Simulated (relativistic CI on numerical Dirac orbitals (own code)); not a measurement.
Method of calculation: Dirac-Coulomb-Breit CI, separate exchange-only KLI orbitals for each configuration, a model potential for QED, unscaled Slater integrals (own radial code, finite nucleus).

Configurations in the expansion: 1s2, 1s 2s, 1s 2p, 1s 3s, 1s 3p, 1s 3d, 1s 4s, 1s 4p, 1s 4d, 1s 4f, 1s 5s, 1s 5p, 1s 5d, 1s 5f, 1s 5g, 1s 6s, 1s 6p, 1s 6d, 2s2. Levels of other configurations are missing.

At this charge energies of transitions that change n are usually good to better than 1 %, and those within a shell (Δn = 0) to a few per cent.

Outline of the computed level scheme of Ac LXXXVIII. Lowest level of each configuration: 1s2 1S_0 at 0 eV; 1s 2s 3S_1 at 88981 eV; 1s 2p 3P°_1 at 89124 eV; 1s 3s 3S_1 at 106648 eV; 1s 3p 3P°_1 at 106685 eV; 1s 3d 3D_2 at 107804 eV; 1s 4s 3S_1 at 112648 eV; 1s 4p 3P°_1 at 112662 eV; 1s 4d 3D_2 at 113129 eV.

Some strong electric-dipole decays among the lowest 27 levels: 1s 2p 1P°_1 → 1s2 1S_0 (4.5e+16 s⁻¹); 1s 2p 3P°_1 → 1s2 1S_0 (2.6e+16 s⁻¹); 1s 3p 1P°_1 → 1s2 1S_0 (1.3e+16 s⁻¹); 1s 3p 3P°_1 → 1s2 1S_0 (6.0e+15 s⁻¹); 1s 4p 1P°_1 → 1s2 1S_0 (5.4e+15 s⁻¹); 1s 3d 3D_2 → 1s 2p 3P°_1 (3.8e+15 s⁻¹); 1s 3d 3D_3 → 1s 2p 3P°_2 (3.8e+15 s⁻¹); 1s 3d 1D_2 → 1s 2p 1P°_1 (3.4e+15 s⁻¹).

LS names give the leading component of a level, which can be under half, so a name can repeat, a term be missing and a line seem to break the LS rules.

Cost: a run of the calculation behind this needed 2.5 s (wall time) on one thread (processor not recorded).
